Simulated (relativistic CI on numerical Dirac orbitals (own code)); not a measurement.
## Ds LXXXVII: computed level list

Calculated at this level of theory: Dirac-Coulomb-Breit CI, KLI orbitals optimised for each configuration, a model potential for QED, unscaled Slater integrals (own radial code, finite nucleus).

Configuration list (outside the closed core [Ne]): 3s2 3p6 3d6, 3s2 3p5 3d7, 3s2 3p4 3d8, 3s 3p6 3d7, 3p6 3d8, 3s 3p5 3d8, 3s2 3p6 3d5 4s, 3s2 3p6 3d5 4p, 3s2 3p4 3d7 4s, 3s2 3p6 3d5 4d, 3s2 3p5 3d6 4s, 3s2 3p6 3d5 4f, 3s2 3p6 3d4 4s2, 3s2 3p6 3d5 5s, 3s2 3p5 3d5 4s2, 3s 3p6 3d6 4s. Levels of other configurations are missing.

The lowest level is 3s2 3p6 3d6 3F_4, with 43 % of that term; Hund's rules for 3s2 3p6 3d6 give 5D with J = 4, of which the calculation keeps J, while another term leads.

| No. | Configuration | Term | J | E (eV) | % | Landé g | Lifetime (s) | jj configuration (%) |
| --- | --- | --- | --- | --- | --- | --- | --- | --- |
| 1 | 3s2 3p6 3d6 | 3F | 4 | 0.00 | 43 | 1.183 |  | 3d5/2^2 (100) |
| 2 | 3s2 3p6 3d6 | 3P | 2 | 15.58 | 34 | 1.192 | 7.59e+00 | 3d5/2^2 (100) |
| 3 | 3s2 3p6 3d6 | 3P | 0 | 52.03 | 60 |  | 2.75e-02 | 3d5/2^2 (99) |
| 4 | 3s2 3p6 3d6 | 5D | 4 | 441.60 | 47 | 1.168 | 1.09e-09 | 3d3/2^3 3d5/2^3 (100) |
| 5 | 3s2 3p6 3d6 | 5D | 3 | 442.99 | 50 | 1.269 | 9.25e-10 | 3d3/2^3 3d5/2^3 (100) |
| 6 | 3s2 3p6 3d6 | 3H | 6 | 450.41 | 62 | 1.074 | 1.12e-05 | 3d3/2^3 3d5/2^3 (100) |
| 7 | 3s2 3p6 3d6 | 3G | 5 | 452.40 | 63 | 1.110 | 5.19e-09 | 3d3/2^3 3d5/2^3 (100) |
| 8 | 3s2 3p6 3d6 | 5D | 1 | 452.49 | 38 | 1.165 | 7.92e-10 | 3d3/2^3 3d5/2^3 (100) |
| 9 | 3s2 3p6 3d6 | 3F | 2 | 467.83 | 46 | 0.998 | 1.81e-09 | 3d3/2^3 3d5/2^3 (100) |
| 10 | 3s2 3p6 3d6 | 3D | 3 | 469.79 | 35 | 1.056 | 3.56e-09 | 3d3/2^3 3d5/2^3 (100) |
| 11 | 3s2 3p6 3d6 | 3P | 0 | 483.92 | 49 |  | 4.18e-07 | 3d3/2^3 3d5/2^3 (99) |
| 12 | 3s2 3p6 3d6 | 1G | 4 | 493.96 | 52 | 1.035 | 1.62e-07 | 3d3/2^3 3d5/2^3 (100) |
| 13 | 3s2 3p6 3d6 | 3F | 3 | 497.82 | 60 | 1.039 | 5.04e-09 | 3d3/2^3 3d5/2^3 (100) |
| 14 | 3s2 3p6 3d6 | 3P | 1 | 499.03 | 77 | 1.289 | 2.21e-09 | 3d3/2^3 3d5/2^3 (100) |
| 15 | 3s2 3p6 3d6 | 1D | 2 | 499.51 | 34 | 1.098 | 1.75e-08 | 3d3/2^3 3d5/2^3 (99) |
| 16 | 3s2 3p6 3d6 | 5D | 2 | 893.39 | 66 | 1.384 | 4.86e-10 | 3d3/2^2 3d5/2^4 (100) |
| 17 | 3s2 3p6 3d6 | 5D | 0 | 897.60 | 68 |  | 4.31e-10 | 3d3/2^2 3d5/2^4 (100) |
| 18 | 3s2 3p6 3d6 | 3H | 4 | 899.06 | 42 | 1.092 | 6.54e-10 | 3d3/2^2 3d5/2^4 (100) |
| 19 | 3s2 3p6 3d6 | 3H | 5 | 904.77 | 63 | 1.065 | 1.05e-09 | 3d3/2^2 3d5/2^4 (100) |
| 20 | 3s2 3p6 3d6 | 5D | 3 | 905.11 | 40 | 1.187 | 6.69e-10 | 3d3/2^2 3d5/2^4 (100) |
| 21 | 3s2 3p6 3d6 | 1I | 6 | 907.18 | 62 | 1.034 | 1.96e-09 | 3d3/2^2 3d5/2^4 (100) |
| 22 | 3s2 3p6 3d6 | 3F | 3 | 919.60 | 42 | 0.977 | 9.44e-10 | 3d3/2^2 3d5/2^4 (100) |
| 23 | 3s2 3p6 3d6 | 3D | 1 | 922.01 | 51 | 0.960 | 7.75e-10 | 3d3/2^2 3d5/2^4 (100) |
| 24 | 3s2 3p6 3d6 | 1G | 4 | 922.10 | 47 | 1.014 | 1.44e-09 | 3d3/2^2 3d5/2^4 (100) |
| 25 | 3s2 3p6 3d6 | 3F | 2 | 927.12 | 35 | 1.032 | 1.24e-09 | 3d3/2^2 3d5/2^4 (100) |
| 26 | 3s2 3p6 3d6 | 3F | 2 | 948.91 | 62 | 0.893 | 7.90e-10 | 3d3/2^2 3d5/2^4 (100) |
| 27 | 3s2 3p6 3d6 | 3F | 4 | 956.71 | 63 | 1.140 | 1.33e-09 | 3d3/2^2 3d5/2^4 (100) |
| 28 | 3s2 3p6 3d6 | 1D | 2 | 985.03 | 68 | 1.031 | 1.67e-09 | 3d3/2^2 3d5/2^4 (100) |
| 29 | 3s2 3p5 3d7 | 5G° | 6 | 996.14 | 53 | 1.216 | 1.17e-11 | 3p3/2^3 3d5/2^3 (100) |
| 30 | 3s2 3p5 3d7 | 3G° | 5 | 1013.51 | 46 | 1.197 | 5.41e-13 | 3p3/2^3 3d5/2^3 (100) |
| 31 | 3s2 3p5 3d7 | 3P° | 0 | 1017.44 | 61 |  | 1.15e-11 | 3p3/2^3 3d5/2^3 (100) |
| 32 | 3s2 3p6 3d6 | 1S | 0 | 1018.04 | 74 |  | 1.41e-09 | 3d3/2^2 3d5/2^4 (99) |
| 33 | 3s2 3p5 3d7 | 3D° | 3 | 1018.87 | 49 | 1.207 | 1.12e-12 | 3p3/2^3 3d5/2^3 (100) |
| 34 | 3s2 3p5 3d7 | 3P° | 2 | 1043.53 | 34 | 1.232 | 1.14e-12 | 3p3/2^3 3d5/2^3 (100) |
| 35 | 3s2 3p5 3d7 | 3F° | 4 | 1044.31 | 56 | 1.228 | 6.25e-12 | 3p3/2^3 3d5/2^3 (99) |
| 36 | 3s2 3p5 3d7 | 3P° | 2 | 1064.02 | 34 | 1.194 | 1.87e-13 | 3p3/2^3 3d5/2^3 (100) |
| 37 | 3s2 3p5 3d7 | 3F° | 4 | 1072.42 | 43 | 1.178 | 1.01e-13 | 3p3/2^3 3d5/2^3 (100) |
| 38 | 3s2 3p5 3d7 | 3D° | 3 | 1076.39 | 50 | 1.192 | 3.02e-13 | 3p3/2^3 3d5/2^3 (100) |
| 39 | 3s2 3p5 3d7 | 3D° | 3 | 1094.71 | 40 | 1.210 | 7.61e-14 | 3p3/2^3 3d5/2^3 (100) |
| 40 | 3s2 3p5 3d7 | 1P° | 1 | 1097.65 | 30 | 1.199 | 1.69e-13 | 3p3/2^3 3d5/2^3 (100) |
| 41 | 3s2 3p5 3d7 | 3P° | 1 | 1120.23 | 33 | 1.127 | 7.40e-14 | 3p3/2^3 3d5/2^3 (99) |
| 42 | 3s2 3p6 3d6 | 3P | 1 | 1354.28 | 54 | 1.474 | 3.43e-10 | 3d3/2 3d5/2^5 (100) |
| 43 | 3s2 3p6 3d6 | 1G | 4 | 1370.11 | 31 | 1.016 | 5.29e-10 | 3d3/2 3d5/2^5 (100) |
| 44 | 3s2 3p6 3d6 | 1D | 2 | 1381.97 | 25 | 1.140 | 5.35e-10 | 3d3/2 3d5/2^5 (100) |
| 45 | 3s2 3p6 3d6 | 3F | 3 | 1386.12 | 35 | 1.049 | 5.44e-10 | 3d3/2 3d5/2^5 (100) |
| 46 | 3s2 3p5 3d7 | 5G° | 5 | 1449.46 | 57 | 1.208 | 1.58e-12 | 3p3/2^3 3d3/2^3 3d5/2^4 (100) |
| 47 | 3s2 3p5 3d7 | 5G° | 6 | 1454.19 | 36 | 1.153 | 1.86e-12 | 3p3/2^3 3d3/2^3 3d5/2^4 (100) |
| 48 | 3s2 3p5 3d7 | 5F° | 4 | 1464.95 | 29 | 1.178 | 6.60e-13 | 3p3/2^3 3d3/2^3 3d5/2^4 (100) |
| 49 | 3s2 3p5 3d7 | 5D° | 3 | 1473.21 | 21 | 1.141 | 6.18e-13 | 3p3/2^3 3d3/2^3 3d5/2^4 (100) |
| 50 | 3s2 3p5 3d7 | 3D° | 2 | 1473.56 | 37 | 1.250 | 4.63e-13 | 3p3/2^3 3d3/2^3 3d5/2^4 (100) |
| 51 | 3s2 3p5 3d7 | 3I° | 7 | 1475.76 | 100 | 1.113 | 2.06e-12 | 3p3/2^3 3d3/2^3 3d5/2^4 (100) |
| 52 | 3s2 3p5 3d7 | 5D° | 4 | 1478.60 | 46 | 1.262 | 5.95e-13 | 3p3/2^3 3d3/2^3 3d5/2^4 (100) |
| 53 | 3s2 3p5 3d7 | 3P° | 1 | 1479.97 | 56 | 1.500 | 4.51e-13 | 3p3/2^3 3d3/2^3 3d5/2^4 (100) |
| 54 | 3s2 3p5 3d7 | 5S° | 2 | 1489.13 | 26 | 1.288 | 4.77e-13 | 3p3/2^3 3d3/2^3 3d5/2^4 (100) |
| 55 | 3s2 3p5 3d7 | 3F° | 4 | 1490.60 | 32 | 1.166 | 2.04e-13 | 3p3/2^3 3d3/2^3 3d5/2^4 (100) |
| 56 | 3s2 3p5 3d7 | 3H° | 5 | 1491.99 | 39 | 1.118 | 2.05e-13 | 3p3/2^3 3d3/2^3 3d5/2^4 (100) |
| 57 | 3s2 3p5 3d7 | 3D° | 3 | 1497.31 | 28 | 1.332 | 1.53e-13 | 3p3/2^3 3d3/2^3 3d5/2^4 (100) |
| 58 | 3s2 3p5 3d7 | 3D° | 3 | 1498.68 | 38 | 1.103 | 3.98e-13 | 3p3/2^3 3d3/2^3 3d5/2^4 (100) |
| 59 | 3s2 3p5 3d7 | 3G° | 5 | 1499.11 | 55 | 1.098 | 4.84e-13 | 3p3/2^3 3d3/2^3 3d5/2^4 (100) |
| 60 | 3s2 3p5 3d7 | 3H° | 6 | 1500.76 | 61 | 1.088 | 1.61e-13 | 3p3/2^3 3d3/2^3 3d5/2^4 (100) |
| 61 | 3s2 3p5 3d7 | 1G° | 4 | 1501.07 | 42 | 1.072 | 4.77e-13 | 3p3/2^3 3d3/2^3 3d5/2^4 (100) |
| 62 | 3s2 3p5 3d7 | 3F° | 2 | 1513.11 | 42 | 0.948 | 1.36e-13 | 3p3/2^3 3d3/2^3 3d5/2^4 (100) |
| 63 | 3s2 3p5 3d7 | 3D° | 1 | 1516.35 | 52 | 0.751 | 1.36e-13 | 3p3/2^3 3d3/2^3 3d5/2^4 (99) |
| 64 | 3s2 3p5 3d7 | 3D° | 2 | 1530.24 | 45 | 1.057 | 2.51e-13 | 3p3/2^3 3d3/2^3 3d5/2^4 (100) |
| 65 | 3s2 3p5 3d7 | 3P° | 0 | 1535.08 | 62 |  | 7.95e-14 | 3p3/2^3 3d3/2^3 3d5/2^4 (99) |
| 66 | 3s2 3p5 3d7 | 3G° | 3 | 1535.15 | 28 | 1.113 | 9.68e-14 | 3p3/2^3 3d3/2^3 3d5/2^4 (99) |
| 67 | 3s2 3p5 3d7 | 3D° | 2 | 1538.67 | 22 | 1.292 | 8.89e-14 | 3p3/2^3 3d3/2^3 3d5/2^4 (99) |
| 68 | 3s2 3p5 3d7 | 3F° | 3 | 1539.03 | 42 | 1.095 | 1.04e-13 | 3p3/2^3 3d3/2^3 3d5/2^4 (100) |
| 69 | 3s2 3p5 3d7 | 3G° | 5 | 1542.64 | 42 | 1.067 | 7.61e-14 | 3p3/2^3 3d3/2^3 3d5/2^4 (100) |
| 70 | 3s2 3p5 3d7 | 3F° | 4 | 1544.13 | 48 | 1.109 | 7.87e-14 | 3p3/2^3 3d3/2^3 3d5/2^4 (100) |

Energies count from the lowest computed level; ° marks odd parity; lifetimes are radiative, by E1, M1, E2, M2 decay to levels of this space only. Filled j subshells are mostly left out of the jj labels.

The mean weight of the leading LS term, summed over parents, in these 70 levels is 47 %, and that of the leading jj configuration (from the same eigenvectors) 100 %, so jj coupling describes them better and the LS labels are nominal.

At this charge energies of transitions that change n are usually good to better than 1 %, and those within a shell (Δn = 0) to a few per cent.

LS names give the leading component of a level, which can be under half, so a name can repeat, a term be missing and a line seem to break the LS rules.

Run time: the calculation behind this took 1.9 s (wall time) on one thread (processor not recorded).
